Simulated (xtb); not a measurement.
xtb input (GFN1-xTB):

```bash
xtb mol.xyz --gfn 1 --sp --chrg 0 --uhf 0
```
mol.xyz:
```
9

Zn     0.00000000    -0.00000000     0.00000000
C      1.50659702     0.23481357    -1.22599860
H      2.20843249    -0.59816067    -1.14593134
H      2.05019292     1.15581845    -1.00445088
H      1.16278408     0.28730641    -2.26130871
C     -1.50659702    -0.23481357     1.22599860
H     -2.06300876    -1.14472037     0.99082744
H     -2.19741799     0.60865137     1.16147603
H     -1.16098274    -0.30889518     2.25938747
```

End of the output:

```
         :::::::::::::::::::::::::::::::::::::::::::::::::::::
         ::                     SUMMARY                     ::
         :::::::::::::::::::::::::::::::::::::::::::::::::::::
         :: total energy              -8.199921229391 Eh    ::
         :: gradient norm              0.018572469059 Eh/a0 ::
         :: HOMO-LUMO gap              5.039056207521 eV    ::
         ::.................................................::
         :: SCC energy                -8.309395038373 Eh    ::
         :: -> electrostatic           0.007340677329 Eh    ::
         :: repulsion energy           0.111344421680 Eh    ::
         :: dispersion energy         -0.001870612698 Eh    ::
         :: halogen bond corr.         0.000000000000 Eh    ::
         :: add. restraining           0.000000000000 Eh    ::
         :: total charge              -0.000000000000 e     ::
         :::::::::::::::::::::::::::::::::::::::::::::::::::::

           -------------------------------------------------
          |                Property Printout                |
           -------------------------------------------------

    * Orbital Energies and Occupations

         #    Occupation            Energy/Eh            Energy/eV
      -------------------------------------------------------------
         1        2.0000           -0.5959686             -16.2171
         2        2.0000           -0.5929634             -16.1354
         3        2.0000           -0.4938349             -13.4379
         4        2.0000           -0.4938349             -13.4379
         5        2.0000           -0.4884311             -13.2909
         6        2.0000           -0.4884311             -13.2909
         7        2.0000           -0.4676236             -12.7247
         8        2.0000           -0.3696418             -10.0585 (HOMO)
         9                         -0.1844599              -5.0194 (LUMO)
        10                         -0.1590164              -4.3271
        11                         -0.1590164              -4.3271
        12                         -0.1141505              -3.1062
        13                         -0.0718615              -1.9555
        14                         -0.0395660              -1.0766
        15                         -0.0395660              -1.0766
        16                          0.0210812               0.5736
        17                          0.0210812               0.5736
        18                          0.2782274               7.5710
        19                          0.2782274               7.5710
       ...                                ...                  ...
Note: The following floating-point exceptions are signalling: IEEE_DENORMAL
normal termination of xtb
        24                          0.9916167              26.9833
      -------------------------------------------------------------
                  HL-Gap            0.1851819 Eh            5.0391 eV
             Fermi-level           -0.2770508 Eh           -7.5389 eV

  Mulliken/CM5 charges         n(s)   n(p)   n(d)
     1Zn    0.34445  0.42965   1.194  0.462  0.000
     2C    -0.28668 -0.47317   1.014  3.273  0.000
     3H     0.03815  0.08611   0.962  0.000  0.000
     4H     0.03815  0.08611   0.962  0.000  0.000
     5H     0.03815  0.08611   0.962  0.000  0.000
     6C    -0.28668 -0.47317   1.014  3.273  0.000
     7H     0.03815  0.08611   0.962  0.000  0.000
     8H     0.03815  0.08611   0.962  0.000  0.000
     9H     0.03815  0.08611   0.962  0.000  0.000

Wiberg/Mayer (AO) data.
largest (>0.10) Wiberg bond orders for each atom

 ---------------------------------------------------------------------------
     #   Z sym  total        # sym  WBO       # sym  WBO       # sym  WBO
 ---------------------------------------------------------------------------
     1  30 Zn   1.798 --     6 C    0.770     2 C    0.770
     2   6 C    3.902 --     5 H    0.953     3 H    0.953     4 H    0.953
                             1 Zn   0.770     6 C    0.265
     3   1 H    1.001 --     2 C    0.953
     4   1 H    1.001 --     2 C    0.953
     5   1 H    1.001 --     2 C    0.953
     6   6 C    3.902 --     9 H    0.953     8 H    0.953     7 H    0.953
                             1 Zn   0.770     2 C    0.265
     7   1 H    1.001 --     6 C    0.953
     8   1 H    1.001 --     6 C    0.953
     9   1 H    1.001 --     6 C    0.953
 ---------------------------------------------------------------------------

Topologies differ in total number of bonds
Writing topology from bond orders to xtbtopo.mol

 dipole moment from electron density (au)
     X       Y       Z
  -0.0000   0.0000  -0.0000  total (Debye):    0.000

           -------------------------------------------------
          | TOTAL ENERGY               -8.199921229391 Eh   |
          | GRADIENT NORM               0.018572469059 Eh/α |
          | HOMO-LUMO GAP               5.039056207521 eV   |
           -------------------------------------------------

------------------------------------------------------------------------
------------------------------------------------------------------------
 total:
 SCF:
```
